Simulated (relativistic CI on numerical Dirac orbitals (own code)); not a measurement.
**Lr74+: q coefficients and field-shift factors**

Calculated at this level of theory: Dirac-Coulomb-Breit CI, orbitals from a KLI potential per configuration, derivatives by finite differences, unscaled Slater integrals, QED left out (own radial code, finite nucleus).

Configurations in the expansion (outside the closed core [Ar] 3d10): 4s, 4p, 4d, 4f, 5s, 5p, 5d, 5f. Levels of other configurations are missing.

With x = (α/α₀)² − 1 an excitation energy changes as ω = ω₀ + qx; K = 2q/ω₀ is the relative enhancement. Terms are leading LS components, so labels can repeat. The field-shift factor is F = δν/δ⟨r²⟩ for the transition from the lowest level.

Lowest level 4s 2S_1/2.

| Level | ω₀ (cm⁻¹) | q (cm⁻¹) | K | F (GHz/fm²) |
| --- | --- | --- | --- | --- |
| 4p 2P°_1/2 | 1496888 | 456100 | 0.609 | -38700 |
| 4p 2P°_3/2 | 6357227 | 7.985e+06 | 2.51 | -46300 |
| 4d 2D_3/2 | 8398650 | 8.178e+06 | 1.95 | -46200 |
| 4d 2D_5/2 | 9336165 | 9.181e+06 | 1.97 | -46100 |
| 4f 2F°_5/2 | 11426864 | 9.145e+06 | 1.6 | -45700 |
| 4f 2F°_7/2 | 11720734 | 9.429e+06 | 1.61 | -45700 |
| 5s 2S_1/2 | 20530486 | 4.904e+06 | 0.478 | -24100 |
| 5p 2P°_1/2 | 21263631 | 5.094e+06 | 0.479 | -42100 |
| 5p 2P°_3/2 | 23584671 | 8.625e+06 | 0.731 | -45800 |
| 5d 2D_3/2 | 24574816 | 8.715e+06 | 0.709 | -45700 |
| 5d 2D_5/2 | 25037738 | 9.21e+06 | 0.736 | -45700 |
| 5f 2F°_5/2 | 25978286 | 9.19e+06 | 0.708 | -45500 |
| 5f 2F°_7/2 | 26140757 | 9.349e+06 | 0.715 | -45500 |

At this charge energies of transitions that change n are usually good to better than 1 %, and those within a shell (Δn = 0) to a few per cent.
